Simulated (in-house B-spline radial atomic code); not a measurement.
Whole-atom quantities along the 79-electron series, configuration [Xe] 4f14 5d10 5f1. Computed with a B-spline radial code for spherical atoms: non-relativistic Hartree-Fock, average of the configuration, point nuclei.

For ions that NIST doesn't list, the configuration is carried over from the isoelectronic series.

This level leaves out relativity, spin-orbit splitting included, which matters for heavy ions.

```tsv
ion	Z	E/Z² (Eh)	Σ<r²> (bohr²)	n(0)/Z³ (bohr⁻³)	Lamb diamagnetic shielding (ppm)	repulsion over attraction
Lr24+	103	-3.144	12.293	0.72437	13337.1	0.13801
Rf25+	104	-3.1537	11.852	0.72461	13493.2	0.13706
Db26+	105	?	?	?	?	?
Sg27+	106	-3.1727	11.043	0.72507	13805.4	0.13518
Bh28+	107	?	?	?	?	?
Hs29+	108	-3.1912	10.319	0.72552	14117.5	0.13333
Mt30+	109	-3.2002	9.9858	0.72574	14273.5	0.13242
```

(1) Fill in the row of Db26+.

(2) Fill in the row of Bh28+.

(3) With what power of Z does the column «Σ<r²> (bohr²)» change over this range?

Results:

(1) E/Z² (Eh): -3.1633; Σ<r²> (bohr²): 11.436; n(0)/Z³ (bohr⁻³): 0.72484; Lamb diamagnetic shielding (ppm): 13649.3; repulsion over attraction: 0.13611.

(2) E/Z² (Eh): -3.182; Σ<r²> (bohr²): 10.671; n(0)/Z³ (bohr⁻³): 0.7253; Lamb diamagnetic shielding (ppm): 13961.5; repulsion over attraction: 0.13425.

(3) A fit of the logarithm of its size against log Z from Z = 103 to 109 has slope -3.67. Unscreened non-relativistic hydrogenic orbitals would give -2.

Cost: 7 timed runs behind this took 0.07 to 0.13 s of wall time each (median 0.12 s), on one thread (processor not recorded).
